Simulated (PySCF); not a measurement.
**Computed properties of Al(H)2(F)(HNMe2) (C2H9AlFN), SMILES N(C)C.[AlH2][F] (of its parts, which are bonded in the computed structure), neutral, multiplicity 1**

Al(H)2(F)(HNMe2) (C₂H₉AlFN), SMILES CNC.[F][AlH2] (of its parts, which are bonded in the computed structure), neutral, multiplicity 1. The structure is a stationary point at PBE0-D3(BJ)/def2-SVP. Other conformers were not sampled. All values are computed for the isolated molecule unless a solvent is named; none is compared with measurement here.

**Structure.** All 36 harmonic modes at PBE0-D3(BJ)/def2-SVP (PySCF) are real, so it is a minimum.

**Vibrations.** The strongest infrared lines (harmonic, unscaled, degenerate partners summed) lie at 1885 cm⁻¹ (332 km/mol, H 95 %), 731 cm⁻¹ (317 km/mol, H 80 %, F 12 %), 816 cm⁻¹ (239 km/mol, Al 37 %, H 32 %, F 30 %). The softest mode is at 63 cm⁻¹ and the zero-point energy is 70.8 kcal/mol.

**Electronic structure.** CAM-B3LYP/def2-TZVP (PySCF) places the frontier levels at -8.95 and 1.08 eV, a gap of 10.03 eV, and gives a dipole moment of 5.61 D and a mean polarisability of 59.3 bohr³. PBE/def2-TZVP (PySCF) at the same geometry gives -6.21 and -0.57 eV, so its gap is 4.39 eV narrower. An orbital gap is neither the optical nor the fundamental gap.

**Excitations.** TDA-B3LYP/def2-SVPD (PySCF) has S1 at 6.28 eV (197 nm, f = 0.017, weak); the most intense of the 10 singlets computed lies at 7.77 eV (f = 0.15). T1 (TDA) is at 6.09 eV, 0.19 eV under S1. TDA-PBE/def2-SVPD (PySCF) puts S1 at 5.52 eV. No vertical singlet excitation falls in the visible range (under 3.1 eV).

**NMR.** GIAO shifts at PBE0/pcSseg-1 (PySCF) (non-relativistic, atoms alike by connectivity averaged): ¹³C at 37.8 ppm against TMS; ¹H from 1.7 to 4.2 ppm against TMS; ¹⁹F at -209.9 ppm against CFCl3.
